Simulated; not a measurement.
Breaking the O2–H3 bond in H2O2Sn (SMILES [OH][Sn][OH]) (multiplicity 1 held, fragments rigid). Energies count from the point at 0.966 Å.
Geometry at that point (charge 0, multiplicity 1):
```csv
atom,x (Å),y (Å),z (Å)
Sn,-0.0345,-0.0077,0.3736
O,0.5521,1.4446,-0.8426
H,0.5427,1.1769,-1.7709
O,-0.3244,-1.2738,-1.1536
H,-0.6369,-2.1588,-0.9385
```

R- and RO- levels are restricted; in cc, def2 and unpolarised 6-31G sets they are followed outwards from rest. Active spaces are followed from a long bond inwards. Curves can end on different states.

Cores are frozen in the correlated methods. Filled d and f shells under p-block atoms count as core.

The values were computed with an electronic-structure code (Gaussian basis) for Hartree–Fock, density functionals and correlated methods. Each number belongs to the level named beside it. In def2 rows elements past Kr take small-core potentials, without spin–orbit coupling.

R-PBE/def2-TZVPP gives 596.6 kJ/mol for the energy at R = 3.092 Å.

Question: How do the other levels lie against it? Give each less PBE: R-r2SCAN/def2-TZVPP, R-wB97X-V/def2-TZVPP, R-MP2/def2-TZVPP, R-CCSD(T)/def2-TZVPP, SC-NEVPT2 on CASSCF(4,3)/def2-TZVPP, FIC-MRCISD+Q on CASSCF(4,3)/def2-TZVPP.

Answer: R-r2SCAN/def2-TZVPP 49.2; R-wB97X-V/def2-TZVPP 173.5; R-MP2/def2-TZVPP 6.3; R-CCSD(T)/def2-TZVPP -130.1; SC-NEVPT2 on CASSCF(4,3)/def2-TZVPP -63.6; FIC-MRCISD+Q on CASSCF(4,3)/def2-TZVPP -87.3 kJ/mol. 3 of 6 lie above PBE; the widest gap is to R-wB97X-V/def2-TZVPP. Restricted coupled cluster ends too high or turns over on a bond stretched this far, so the R-CCSD(T) value, here below both multireference levels, reflects a failure of the method and is not the bond's true energy.

Doubts at one or more of the structures used: a restricted determinant that unrestricted orbitals would lower (R-PBE/def2-TZVPP, R-r2SCAN/def2-TZVPP, R-wB97X-V/def2-TZVPP, R-MP2/def2-TZVPP, R-CCSD(T)/def2-TZVPP); other coupled-cluster roots lie near (R-CCSD(T)/def2-TZVPP); T1 above 0.05 (R-CCSD(T)/def2-TZVPP); active orbitals that take no part (SC-NEVPT2 on CASSCF(4,3)/def2-TZVPP, FIC-MRCISD+Q on CASSCF(4,3)/def2-TZVPP).

The program is a quantum-chemistry and plane-wave code.
